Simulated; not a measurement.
BF₃H₅NSi (`F[B-](F)(F)[NH2+][SiH3]`). The species carries charge 0 and has multiplicity 1.

```csv
atom,x (Å),y (Å),z (Å)
F1,-2.072,-0.160,0.677
B2,-1.371,-0.047,-0.493
F3,-0.957,-1.259,-1.003
F4,-1.953,0.769,-1.421
N5,0.054,0.717,-0.056
Si6,1.293,-0.470,0.520
H7,-0.185,1.405,0.653
H8,0.380,1.235,-0.869
H9,1.861,-1.113,-0.679
H10,2.333,0.318,1.227
H11,0.617,-1.397,1.444
```

Problem. List the harmonic frequencies (cm⁻¹, unscaled) at PBE0-D4/def2-TZVP. (Estimate.)

Solution. The program gave: 44, 126, 172, 279, 290, 432, 443, 479, 567, 653, 705, 751, 789, 881, 934, 957, 964, 1028, 1062, 1243, 1273, 1592, 2240, 2293, 2313, 3498, 3570.

Problem. Is this a minimum?

Solution. Yes, all 27 modes are real.

Problem. Give the ideal-gas thermochemistry at 298.15 K and 1 bar (rigid rotor, harmonic oscillator; point group C1, symmetry number 1).

Solution. Zero-point energy 176.9 kJ/mol; H(298) − E = 199.2 kJ/mol; entropy 359.7 J/(mol·K), of which translation 168.0, rotation 115.2, vibration 76.4; G(298) − E = 91.9 kJ/mol. Modes under 100 cm⁻¹ are hindered rotations or soft bends, so the harmonic entropy is rough.

Problem. Rotational constants (cm⁻¹)?

Solution. 0.1532, 0.05802, 0.05783.

Wall times of runs on this molecule (11 atoms): PBE0-D4/def2-TZVP relaxation, 82 s; PBE0-D4/def2-TZVP vibrational analysis, 3 min. They ran on 4 threads of Arm Neoverse V1. The hosts were shared with other jobs. The program was a development build.
